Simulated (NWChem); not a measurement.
System: C$_{4}$H$_{4}$O$_{2}$; SMILES C=C=C1OCO1

NWChem input:

```
start job
memory heap 200 mb stack 900 mb global 1100 mb
geometry units angstroms noautosym nocenter noautoz
  C      0.000000     0.000000     2.648896
  C      0.000000     0.000000     1.340032
  C      0.000000     0.000000     0.037883
  O      0.000000     1.029162    -0.897161
  C      0.000000     0.000000    -1.895283
  O      0.000000    -1.029162    -0.897161
  H      0.923630     0.000000     3.231422
  H     -0.923630     0.000000     3.231422
  H     -0.909243     0.000000    -2.507007
  H      0.909243     0.000000    -2.507007
end
basis spherical
  * library 6-31g*
end
dft
  xc hfexch
  iterations 150
  mulliken
end
task dft energy
esp
  recalculate
  probe 0.07
  range 0.3
  factor 1.0
  spacing 0.02
end
task esp
```

NWChem printed, in part:

```
             Northwest Computational Chemistry Package (NWChem) 7.3.0
             --------------------------------------------------------

                             Geometry "geometry" -> ""
                             -------------------------

 Output coordinates in angstroms (scale by  1.889725989 to convert to a.u.)

  No.       Tag          Charge          X              Y              Z
 ---- ---------------- ---------- -------------- -------------- --------------
    1 C                    6.0000     0.00000000     0.00000000     2.64889600
    2 C                    6.0000     0.00000000     0.00000000     1.34003200
    3 C                    6.0000     0.00000000     0.00000000     0.03788300
    4 O                    8.0000     0.00000000     1.02916200    -0.89716100
    5 C                    6.0000     0.00000000     0.00000000    -1.89528300
    6 O                    8.0000     0.00000000    -1.02916200    -0.89716100
    7 H                    1.0000     0.92363000     0.00000000     3.23142200
    8 H                    1.0000    -0.92363000     0.00000000     3.23142200
    9 H                    1.0000    -0.90924300     0.00000000    -2.50700700
   10 H                    1.0000     0.90924300     0.00000000    -2.50700700

 Effective nuclear repulsion energy (a.u.)     214.9804965938

  xc_inp: hfexch multiplicative factor not found.

                                 NWChem DFT Module
                                 -----------------

 Summary of "ao basis" -> "ao basis" (spherical)
 ------------------------------------------------------------------------------
       Tag                 Description            Shells   Functions and Types
 ---------------- ------------------------------  ------  ---------------------
 C                           6-31g*                  6       14   3s2p1d
 O                           6-31g*                  6       14   3s2p1d
 H                           6-31g*                  2        2   2s

            General Information
            -------------------
          SCF calculation type: DFT
          Wavefunction type:  closed shell.
          No. of atoms     :    10
          No. of electrons :    44
           Alpha electrons :    22
            Beta electrons :    22
          Charge           :     0
          Spin multiplicity:     1
          Use of symmetry is: off; symmetry adaption is: off
          Maximum number of iterations: 150
          AO basis - number of functions:    92
                     number of shells:    44
          Convergence on energy requested:  1.00D-06
          Convergence on density requested:  1.00D-05
          Convergence on gradient requested:  5.00D-04

              XC Information
              --------------
                     Hartree-Fock (Exact) Exchange  1.000

      Superposition of Atomic Density Guess
      -------------------------------------

 Sum of atomic energies:        -302.14265121

      Non-variational initial energy
      ------------------------------

 Total energy =    -305.379038
 1-e energy   =    -837.311865
 2-e energy   =     316.952330
 HOMO         =      -0.206750
 LUMO         =      -0.020587

     ---------------------------------------------
      Total Density - Mulliken Population Analysis
     ---------------------------------------------

    Atom       Charge   Shell Charges
 -----------   ------   -------------------------------------------------------
    1 C    6     6.48   2.00  0.73  1.90  0.63  1.19  0.04
    2 C    6     6.09   2.00  0.74  2.02  0.51  0.80  0.03
    3 C    6     5.22   2.00  0.65  1.52  0.42  0.52  0.10
    4 O    8     8.71   2.00  0.93  2.98  0.95  1.83  0.02
    5 C    6     5.55   2.00  0.68  1.57  0.54  0.68  0.08
    6 O    8     8.71   2.00  0.93  2.98  0.95  1.83  0.02
    7 H    1     0.78   0.47  0.31
    8 H    1     0.78   0.47  0.31
    9 H    1     0.84   0.49  0.34
   10 H    1     0.84   0.49  0.34

[...]

                     NWChem Electrostatic Potential Fit Module
                     -----------------------------------------

 Atom parameters

 Number of atoms is                                   10
 Number of basis functions is                         92

 Grid parameters

 Maximum number of grid points is                  40653
 Number of grid points is                          40652
 Grid range                                     0.300000 nm
 Grid spacing                                   0.020000 nm
 Probe radius                                   0.070000 nm
 Atom radius factor                             1.000000

 Atomic radii

    1    0.100000
    6    0.147000
    8    0.136000
 FASTESP  F
  using M.O. file = ./job.movecs

    Atom              Coordinates                           Charge

                                                  ESP

    1 C     0.000000    0.000000    0.264890   -0.183038
    2 C     0.000000    0.000000    0.134003   -0.242154
    3 C     0.000000    0.000000    0.003788    0.585928
    4 O     0.000000    0.102916   -0.089716   -0.519941
    5 C     0.000000    0.000000   -0.189528    0.616680
    6 O     0.000000   -0.102916   -0.089716   -0.519872
    7 H     0.092363    0.000000    0.323142    0.133284
    8 H    -0.092363    0.000000    0.323142    0.133489
    9 H    -0.090924    0.000000   -0.250701   -0.001784
   10 H     0.090924    0.000000   -0.250701   -0.002592
                                            ------------
                                               -0.000000

 Dipole moment                                  0.283502

 Quadrupole moment Qxx                         -2.949827
                   Qyy                        -17.148111
                   Qzz                         20.097938

 RMS deviation kJ/mol                           0.065550

 RRMS %                                        29.864386
```

Level: Hartree-Fock/6-31G* (spherical d). Structure relaxed at the B3LYP/6-31G* (spherical d) level.
